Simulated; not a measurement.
Ionisation of neutral hassium, [Rn] 5f14 6d6 7s2, to [Rn] 5f14 6d5 7s2 as the strength of local exchange is varied. Method: scalar-relativistic Kohn-Sham, Slater X-alpha exchange (alpha = 2/3 is LDA exchange), no correlation, spin-polarised, spherical densities, finite nucleus; open shells are filled with parallel spins first (spin-orbit coupling, left out, can overturn this in heavy ions); Fermi nuclear charge, rms radius 5.97 fm (estimated from 0.836 A^(1/3) + 0.57 fm); computed with a radial shooting solver on a logarithmic mesh with Libxc functionals.

| alpha | E(Hs) (hartree) | exchange (hartree) | IE (eV) | -e of the level emptied (eV) | <r> of it (bohr) |
|---|---|---|---|---|---|
| 0.636 | -42465.2075 | -576.5130 | 6.513 | 2.563 (6d) | 2.211 |
| 0.667 | -42493.6466 | -605.0396 | 6.782 | 2.792 (6d) | 2.190 |
| 0.708 | -42531.2905 | -642.8288 | 7.146 | 3.106 (6d) | 2.164 |
| 0.762 | -42580.9237 | -692.7051 | 7.642 | 3.538 (6d) | 2.131 |
| 0.779 | -42596.5616 | -708.4317 | 7.802 | 3.679 (6d) | 2.121 |
| 0.807 | -42622.3313 | -734.3601 | 8.069 | 3.914 (6d) | 2.104 |
| 0.977 | -42779.1406 | -892.4717 | 9.789 | 5.457 (6d) | 2.014 |
| 0.995 | -42795.7792 | -909.2822 | 9.981 | 5.632 (6d) | 2.005 |

NIST Atomic Spectra Database: 7.6 +/- 0.5 eV (semi-empirical). The Delta-SCF value meets it near alpha = 0.76. Open shells are spherical and high-spin; term and fine-structure splittings are not resolved. Spin-orbit splitting is averaged out at the scalar-relativistic level.

Run times: 16 timed runs behind this needed 0.37 to 0.39 s of wall time each (median 0.38 s), on one thread (processor not recorded).
